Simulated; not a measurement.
Species: La+. Configuration: [Kr] 4d10 5s1 5p6 5d2 4f1 (not the ground configuration). Method: scalar-relativistic Kohn-Sham, SCAN, spin-unpolarised, spherical densities, finite nucleus; meta-GGA in the generalised Kohn-Sham scheme; Fermi nuclear charge, rms radius 4.855 fm; computed with a radial shooting solver on a logarithmic mesh with Libxc functionals.

Unscreened Slater integrals over Kohn-Sham orbitals (cm^-1).

\begin{tabular}{lr}
integral & value \\ \hline
F0(4f,4f) & 160490 \\
F2(4f,4f) & 71689 \\
F4(4f,4f) & 44143 \\
F6(4f,4f) & 31530 \\
F0(4f,5d) & 85959 \\
F2(4f,5d) & 25447 \\
F4(4f,5d) & 13549 \\
G1(4f,5d) & 17830 \\
G3(4f,5d) & 12570 \\
G5(4f,5d) & 9160.1 \\
F0(4f,5p) & 121430 \\
F2(4f,5p) & 47729 \\
G2(4f,5p) & 31180 \\
G4(4f,5p) & 22783 \\
F0(4f,5s) & 134570 \\
G3(4f,5s) & 32610 \\
F0(5d,5d) & 68486 \\
F2(5d,5d) & 34934 \\
F4(5d,5d) & 22817 \\
F0(5d,5p) & 81479 \\
F2(5d,5p) & 37520 \\
G1(5d,5p) & 42438 \\
G3(5d,5p) & 26086 \\
F0(5d,5s) & 84250 \\
G2(5d,5s) & 25863 \\
F0(5p,5p) & 107650 \\
F2(5p,5p) & 58035 \\
F0(5p,5s) & 115070 \\
G1(5p,5s) & 77020 \\
F0(5s,5s) & 124730 \\
\end{tabular}

Derived for the open shells (J is the average intra-shell exchange parameter used in DFT+U). 5d: Racah B = F2/49 - 5 F4/441 = 454.3 cm^-1, C = 35 F4/441 = 1811 cm^-1, C/B = 3.99, F4/F2 = 0.653, J = (F2 + F4)/14 = 4125 cm^-1. 4f: F4/F2 = 0.616, F6/F2 = 0.440, J = (286 F2 + 195 F4 + 250 F6)/6435 = 5749 cm^-1.

The run behind this took 0.16 s of wall time on one thread (processor not recorded).
